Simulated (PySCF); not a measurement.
Isomers of [C6H9F3P]+ (charge +1), one GFN2-xTB conformer each. Single-point energies are computed at PBE0/pcSseg-1 (PySCF, gas phase, no added dispersion term), electronic only.

```tsv
SMILES	GFN2-xTB relative energy (kJ/mol)
C=C[P@@H+](CC)C(F)=C(F)F	166.9
CC1=C(C(F)(F)F)CC[PH2+]1	0.0
```

Conformers: `[CH2:1]=[CH:2][P@@H+:3]([CH2:4][CH3:5])[C:6]([F:7])=[C:8]([F:9])[F:10]` (charge +1) with C1–C2–P3–C4 129°, C2–P3–C4–C5 -64°, C2–P3–C6–F7 -104°.

Task: What does PBE0/pcSseg-1 give for the same structures?

Result: 
```json
{"SMILES": "CC1=C(C(F)(F)F)CC[PH2+]1", "PBE0/pcSseg-1 E (Eh)": "-873.91854", "PBE0/pcSseg-1 (kJ/mol)": "0.0", "GFN2-xTB (kJ/mol)": "0.0", "point group": "near Cs"}
{"SMILES": "C=C[P@@H+](CC)C(F)=C(F)F", "PBE0/pcSseg-1 E (Eh)": "-873.84965", "PBE0/pcSseg-1 (kJ/mol)": "180.9", "GFN2-xTB (kJ/mol)": "166.9", "point group": "C1"}
```

Both levels put the same isomer lowest. 

Task: Which frontier levels and rotational constants go with these structures?

Result: 
| SMILES | HOMO (eV, PBE0/pcSseg-1) | LUMO (eV) | A, B, C (MHz) |
| --- | --- | --- | --- |
| CC1=C(C(F)(F)F)CC[PH2+]1 | -12.75 | -5.93 | 1871, 831.1, 651.4 |
| C=C[P@@H+](CC)C(F)=C(F)F | -12.23 | -5.86 | 1572, 754.4, 573.9 |

Timing: of two timed runs behind this (PBE0/pcSseg-1 NMR shielding; inputs of 19 atoms), the shorter needed 43 s of wall time and the longer 2.1 min, on one thread of Arm Neoverse V1 (where recorded). Some hosts were shared with other jobs, which can slow a run.
